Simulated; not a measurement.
All-electron atom: Pm V in [Xe] 4f3.

Method: scalar-relativistic Kohn-Sham, SOGGA, spin-polarised, spherical densities, point nucleus; open shells are filled with parallel spins first (spin-orbit coupling, left out, can overturn this in heavy ions); computed with a radial shooting solver on a logarithmic mesh with Libxc functionals.

Energy parts (Ry):
| part | energy |
|---|---|
| total | -20027.2208 |
| kinetic | 21362.6152 |
| electron-nucleus | -48494.7285 |
| Hartree | 7550.5943 |
| exchange-correlation | -445.7017 |

Orbitals (lengths in bohr, moments of r in powers of bohr):
| orbital | occ. | eigenvalue (Ry) | <r^4> | <r> |
|---|---|---|---|---|
| 1s up | 1 | -3311.504 | 1.418e-06 | 0.02318 |
| 1s down | 1 | -3311.504 | 1.418e-06 | 0.02318 |
| 2s up | 1 | -541.6364 | 0.0002298 | 0.09899 |
| 2s down | 1 | -541.6347 | 0.0002298 | 0.09899 |
| 2p up | 3 | -484.1416 | 0.0001698 | 0.08713 |
| 2p down | 3 | -484.1405 | 0.0001698 | 0.08713 |
| 3s up | 1 | -121.2516 | 0.009109 | 0.2607 |
| 3s down | 1 | -121.1707 | 0.009091 | 0.2606 |
| 3p up | 3 | -103.2017 | 0.009522 | 0.2590 |
| 3p down | 3 | -103.1213 | 0.009500 | 0.2588 |
| 3d up | 5 | -78.43657 | 0.007737 | 0.2364 |
| 3d down | 5 | -78.37420 | 0.007710 | 0.2363 |
| 4s up | 1 | -27.24279 | 0.2249 | 0.5909 |
| 4s down | 1 | -27.04391 | 0.2249 | 0.5908 |
| 4p up | 3 | -21.29078 | 0.2926 | 0.6245 |
| 4p down | 3 | -21.09251 | 0.2929 | 0.6245 |
| 4d up | 5 | -12.87558 | 0.4615 | 0.6799 |
| 4d down | 5 | -12.67910 | 0.4646 | 0.6804 |
| 4f up | 3 | -3.81170 | 1.960 | 0.8671 |
| 4f down | 0 | -3.63237 | 2.148 | 0.8800 |
| 5s up | 1 | -6.29490 | 6.234 | 1.365 |
| 5s down | 1 | -6.19252 | 6.430 | 1.375 |
| 5p up | 3 | -4.71627 | 10.45 | 1.542 |
| 5p down | 3 | -4.63888 | 10.84 | 1.556 |

The highest occupied level is 4f up at -51.861 eV. The density falls to 0.001 e/bohr^3 at r = 3.19 bohr.

Run time: the run behind this took 0.3 s on one thread (processor not recorded).
